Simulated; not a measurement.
Two members of one family (Ln(CH2SiH3)3), computed with an electronic-structure code in the gas phase; def2 core potentials for Nd, Pr, no spin–orbit coupling. HOMO and LUMO are taken over both spins. With an open 4f shell the SCF may have ended above the lowest state. The structures are stationary points that may keep the symmetry of their start.

First: Pr(CH2SiH3)3 (triplet, charge 0, r2SCAN-D4/def2-SVP geometry).

```xyz
22

Pr    0.194   -0.129   -0.244
C     0.325    2.329   -0.249
Si    1.364    2.390   -1.757
H    -0.710    2.687   -0.414
H     0.757    2.856    0.620
H     1.413    0.903   -2.214
H     0.869    3.083   -2.986
H     2.804    2.717   -1.530
C    -2.113   -0.814   -0.532
Si   -3.306   -0.156    0.730
H    -2.450   -0.544   -1.554
H    -2.083   -1.924   -0.476
H    -2.758   -0.381    2.113
H    -3.467    1.328    0.570
H    -4.686   -0.746    0.727
C     1.184   -1.350    1.652
Si    2.409   -2.222    0.606
H     1.631   -0.758    2.470
H     0.409   -2.019    2.072
H     2.378   -3.712    0.514
H     2.018   -1.792   -0.838
H     3.818   -1.745    0.720
```

| level | HOMO (eV) | LUMO (eV) | gap (eV) |
| --- | --- | --- | --- |
| PBE-D4/def2-TZVP | -4.53 | -3.91 | 0.62 |
| revPBE-D4/def2-TZVP | -4.51 | -3.83 | 0.69 |
| r2SCAN-D4/def2-TZVP | -5.01 | -3.62 | 1.39 |
| PBE0-D4/def2-SVP | -6.52 | -1.62 | 4.90 |
| PBE0-D4/def2-TZVP | -6.55 | -1.71 | 4.84 |

Metal–donor distances: 3 × C 2.42 to 2.46 Å, 3 × Si 3.16 to 3.63 Å.

Second: Nd(CH2SiH3)3 (quartet, charge 0, r2SCAN-D4/def2-SVP geometry).

```xyz
22

Nd    0.266   -0.257    0.031
C     0.420    1.535    1.715
Si    1.986    0.888    2.415
H     0.518    2.543    1.274
H    -0.429    1.524    2.422
H     2.262   -0.394    1.566
H     3.225    1.688    2.178
H     1.979    0.344    3.809
C     0.665    0.606   -2.208
Si   -0.602    1.788   -2.871
H     1.656    1.106   -2.159
H     0.767   -0.264   -2.889
H    -1.935    1.105   -2.989
H    -0.790    2.933   -1.915
H    -0.321    2.405   -4.212
C    -1.863   -1.465    0.318
Si   -1.038   -3.069    0.642
H    -2.341   -1.029    1.216
H    -2.591   -1.487   -0.511
H    -1.088   -4.056   -0.479
H     0.473   -2.679    0.695
H    -1.220   -3.766    1.952
```

Q: Estimate how these quantities change from the first to the second (second minus first).

A: 
| level | Δ HOMO (eV) | Δ LUMO (eV) | Δ gap (eV) |
| --- | --- | --- | --- |
| PBE-D4/def2-TZVP | -0.79 | -0.28 | 0.50 |
| revPBE-D4/def2-TZVP | -0.77 | -0.28 | 0.49 |
| r2SCAN-D4/def2-TZVP | -0.58 | 0.05 | 0.63 |
| PBE0-D4/def2-SVP | 0.08 | -0.46 | -0.54 |
| PBE0-D4/def2-TZVP | 0.04 | -0.15 | -0.18 |

Metal–donor distances: 3 × C 2.43 to 2.46 Å, 3 × Si 3.16 to 3.65 Å.

Wall time of the runs with 22 atoms in the input: revPBE-D4/def2-TZVP single point (2 runs), 2.5 to 2.8 min each; PBE-D4/def2-TZVP single point (2 runs), 2.8 to 3.2 min each; PBE0-D4/def2-SVP single point (2 runs), 2.7 to 3.4 min each; PBE0-D4/def2-TZVP single point (2 runs), 5.1 to 7.7 min each; r2SCAN-D4/def2-TZVP single point (2 runs), 4.8 to 8.8 min each; r2SCAN-D4/def2-SVP relaxation (2 runs), 71 to 74 min each. They ran on 4 threads of Arm Neoverse V1 or Intel Xeon at 2.5 GHz. Launch command: `dft run in.yaml --threads 4 --pin off --events-out ev --progress --plain --max-ram 6963MiB`. The times give a sense of scale, and aren't a controlled comparison. The hosts were shared with other jobs. The program was a development build.
